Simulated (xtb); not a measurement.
Input for xtb:
```
$ xtb mol.xyz --gfn 2 --chrg 1 --opt vtight --json

# file mol.xyz
7

N     -0.61039768    -0.03885265     0.22157911
C      0.85282702    -0.02790577    -0.27821123
O      1.55898766    -0.86656805     0.11794265
H     -0.82747744     0.85514397     0.77891013
H     -1.27096219    -0.00567593    -0.73811433
H     -0.78487630    -0.81335412     0.76372174
H      1.07988439     0.89524723    -0.82777471
```

Question: What does this run give for the HOMO-LUMO gap, total energy at the end of the optimisation?

Answer: 
The HOMO-LUMO gap is 4.67 eV and the total energy at the end of the optimisation is -10.665500 Ha.
